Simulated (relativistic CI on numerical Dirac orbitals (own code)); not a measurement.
# One change at a time: Cf LXXIII

Base calculation: Dirac-Coulomb-Breit CI, orbitals from a KLI potential per configuration, QED by a radiative potential, unscaled Slater integrals.

Configurations in the expansion (outside the closed core [Ne]): 3s2.3p6.3d8, 3s2.3p5.3d9, 3s2.3p4.3d10, 3s.3p6.3d9, 3p6.3d10, 3s.3p5.3d10, 3s2.3p6.3d7.4s, 3s2.3p6.3d7.4p, 3s2.3p4.3d9.4s, 3s2.3p6.3d7.4d, 3s2.3p5.3d8.4s, 3s2.3p6.3d7.4f, 3s2.3p4.3d9.4p, 3s2.3p4.3d9.4d, 3s2.3p5.3d8.4p, 3s2.3p6.3d6.4s2. Levels of other configurations are missing.

Variants: (1) P86 correlation estimate; (2) configuration mixing switched off. Shifts of the energy above 3s2.3p6.3d8 3F_4, in eV, for the lowest level and the first level of each name with at least 55 % of one term (blank where a level changes its place among those of its configuration and J or its character, or is not in the variant):

```tsv
Level	Base	Δ(1)	Δ(2)
3s2.3p6.3d8 3F_4	0.00	0.00	0.00
3s2.3p6.3d8 1S_0	44.27	0.00	+2.07
3s2.3p6.3d8 3F_3	254.63	0.00	-0.11
3s2.3p6.3d8 1G_4	274.61	0.00	-0.10
3s2.3p6.3d8 3P_1	277.32	0.00	+0.37
3s2.3p6.3d8 3F_2	519.56	0.00	+0.10
3s2.3p6.3d8 3P_0	555.40	0.00	+1.33
3s2.3p5.3d9 3F°_4	787.45	+0.38	+0.17
3s2.3p5.3d9 3D°_3	825.32	+0.38	+0.88
3s2.3p5.3d9 1P°_1	841.57	+0.38	+1.77
3s2.3p5.3d9 3P°_0	1075.82	+0.38	+0.88
3s2.3p4.3d10 3P_2	1622.76	+0.72	+0.15
3s2.3p4.3d10 1S_0	1653.48	+0.72	-1.47
3s2.3p5.3d9 3F°_2	2354.78	+0.38	+0.46
```

At this charge energies of transitions that change n are usually good to better than 1 %, and those within a shell (Δn = 0) to a few per cent.

Ionisation energy from the two ground configurations alone: base 9089.17 eV; P86 correlation estimate 9091.48 eV. The NIST ASD value (theoretical) is 9090 eV.

LS names give the leading component of a level, which can be under half, so a name can repeat, a term be missing and a line seem to break the LS rules.

Timing: 3 timed runs behind this took 1.1 s of wall time each, on one thread (processor not recorded).
